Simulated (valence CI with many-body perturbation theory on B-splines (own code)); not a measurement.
## Valence orbitals of Db33+

Computed by configuration interaction combined with many-body perturbation theory (CI+MBPT): four valence electrons over a frozen Dirac-Fock core [Xe] 4f14, radial functions for each j: 9 s, 9 p, 10 d, 8 f, 5 g, 3 h, 1 i, with the one-electron correlation potential Σ1, the two-electron term Σ2, the three-electron term Σ3, Breit, model QED; selected CI, second order for the rest (own B-spline code, finite nucleus).

No measured spectrum was set against this ion. As an estimate, large intervals hold to a few tenths of a per cent, small ones and those within an open d or f shell to about a per cent. The list stops below the first excitations out of the core. Only levels of the ground parity were solved; by the run's estimate the other parity begins above the list, which can be wrong where configurations are misplaced.

These are the spectroscopic orbitals of the CI (the correlating ones are not listed), shaped by the core and the other valence electrons. h is the expectation value of the core's Dirac-Fock operator, without the valence repulsion; Σ1 is computed up to l = 3 at one energy for each symmetry, that of its lowest orbital but kept below the first core excitation, so for empty shells it is not the orbital's own correlation shift; Breit and QED include the response of the core.

```csv
Orbital,h (hartree),Σ1 (cm⁻¹),Breit (cm⁻¹),QED (cm⁻¹),⟨r⟩ (bohr)
6s1/2,-34.505,-15839,6088,4762,0.8442
7s1/2,-22.825,-6315,3249,2552,1.275
8s1/2,-16.262,-3334,1906,1526,1.793
6p1/2,-32.764,-15449,9158,736,0.8673
7p1/2,-21.866,-6491,5013,409,1.308
8p1/2,-15.675,-3491,2939,249,1.838
6p3/2,-30.101,-10725,3896,849,0.9499
7p3/2,-20.414,-4941,2225,488,1.404
8p3/2,-14.79,-2772,1619,303,1.951
5d3/2,-44.34,-20948,7438,-856,0.5819
6d3/2,-27.4,-10045,3401,-289,0.9880
7d3/2,-18.879,-5048,1914,-156,1.470
5d5/2,-43.305,-19111,4403,-370,0.5983
6d5/2,-26.908,-9927,2127,-86.8,1.008
7d5/2,-18.601,-5025,1247,-43.7,1.494
5f5/2,-36.46,-36687,1586,-786,0.6292
6f5/2,-23.67,-10832,918,-321,1.072
5f7/2,-36.194,-31543,198,-587,0.6359
6f7/2,-23.531,-10306,246,-231,1.079
5g7/2,-29.746,,-500,-405,0.6634
5g9/2,-29.712,,-1055,-356,0.6655
```

Among the shells of the start configuration 5d4, Σ1 is largest in size for 5d3/2, where it is 0.22 % of h.

Lowest root of each symmetry, sizes in configuration state functions:

```json
{"J": "0", "Parity": "even", "Roots": "5", "Reference": "34", "Variational": "8496", "Second order": "74418", "Change by selected CI (cm⁻¹)": "-4787", "Change by second order (cm⁻¹)": "-3"}
{"J": "1", "Parity": "even", "Roots": "4", "Reference": "69", "Variational": "17141", "Second order": "165191", "Change by selected CI (cm⁻¹)": "-3720", "Change by second order (cm⁻¹)": "-8"}
{"J": "2", "Parity": "even", "Roots": "8", "Reference": "117", "Variational": "25946", "Second order": "266721", "Change by selected CI (cm⁻¹)": "-4440", "Change by second order (cm⁻¹)": "-16"}
{"J": "3", "Parity": "even", "Roots": "6", "Reference": "121", "Variational": "24784", "Second order": "312507", "Change by selected CI (cm⁻¹)": "-4597", "Change by second order (cm⁻¹)": "-24"}
{"J": "4", "Parity": "even", "Roots": "7", "Reference": "129", "Variational": "25280", "Second order": "334918", "Change by selected CI (cm⁻¹)": "-4532", "Change by second order (cm⁻¹)": "-26"}
{"J": "5", "Parity": "even", "Roots": "2", "Reference": "103", "Variational": "21162", "Second order": "252443", "Change by selected CI (cm⁻¹)": "-3927", "Change by second order (cm⁻¹)": "-20"}
{"J": "6", "Parity": "even", "Roots": "2", "Reference": "84", "Variational": "18007", "Second order": "219933", "Change by selected CI (cm⁻¹)": "-4219", "Change by second order (cm⁻¹)": "-16"}
```

Timing: the calculation behind this took 2.5 min on one thread of Arm Neoverse V1. The host was shared, so the time is rough.
